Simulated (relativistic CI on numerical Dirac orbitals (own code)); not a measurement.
Computed by Dirac-Coulomb-Breit CI, separate exchange-only KLI orbitals for each configuration, model QED (radiative potential, 1s self-energy scaled to tabulated hydrogen-like ionisation energies), unscaled Slater integrals (own radial code, finite nucleus).

The strongest absorption lines from the ground level of an ion, among the configurations computed and to levels below about 48400 eV (vacuum wavelength in Å, gf): 0.3190 (0.2), 0.3300 (0.0071), 0.3909 (0.1), 0.3962 (0.8), 0.4302 (0.29), 0.4409 (0.026), 1.1964 (0.57).

Problem. Which ion is it?
A. Mt105+
B. Mt101+
C. Md95+
D. Mt103+

Solution. D. Mt103+ has 6 electrons and the ground level 2s2.2p2 3P_0; the strongest line goes to 2s2.2p.3d 3D°_1. The pattern of lines fixes the number of electrons, and along that sequence the line energies rise steadily with the charge (about as its square where n changes within one kind of shell, about linearly where n is kept but much faster in heavy ions where fine structure, which grows about as Z⁴, sets the gap, and irregularly where shells cross), which fixes Z. Configurations outside the model, such as inner-shell arrays, can give stronger lines. At this charge energies of transitions that change n are usually good to better than 1 %, and those within a shell (Δn = 0) to a few per cent.

LS names give the leading component of a level, which can be under half, so a name can repeat, a term be missing and a line seem to break the LS rules.

Timing: the calculation behind this took 0.9 s of wall time on one thread (processor not recorded).
